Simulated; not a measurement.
Task: The mean radii <r> (bohr) of the occupied orbitals of an atom or ion are listed with their occupations. Method: non-relativistic Kohn-Sham, LB94 model potential, spin-polarised, spherical densities, point nucleus; computed with a radial shooting solver on a logarithmic mesh with Libxc functionals.

| orbital | occ. | <r> |
|---|---|---|
| 1s up | 1 | 0.01679 |
| 1s down | 1 | 0.01679 |
| 2s up | 1 | 0.07014 |
| 2s down | 1 | 0.07014 |
| 2p up | 3 | 0.05913 |
| 2p down | 3 | 0.05913 |
| 3s down | 1 | 0.1715 |
| 3s up | 1 | 0.1713 |
| 3p down | 3 | 0.1623 |
| 3p up | 3 | 0.1622 |
| 3d down | 5 | 0.1403 |
| 3d up | 5 | 0.1402 |
| 4s up | 1 | 0.3246 |

Name the element and its charge. Open shells, if any, are filled with parallel spins first.

Result: Z = 90, thorium, charge +61: Th61+ in [Ar] 3d10 4s1. The 1s radius gives Z: for a bare nucleus <r> = 1.5/Z, 0.01667 bohr for Z = 90, and screening makes it slightly larger (0.01679 here). The occupations add up to 29, and the charge is Z minus that.

Time and hardware: the calculation behind this took 0.11 s on one thread (processor not recorded).
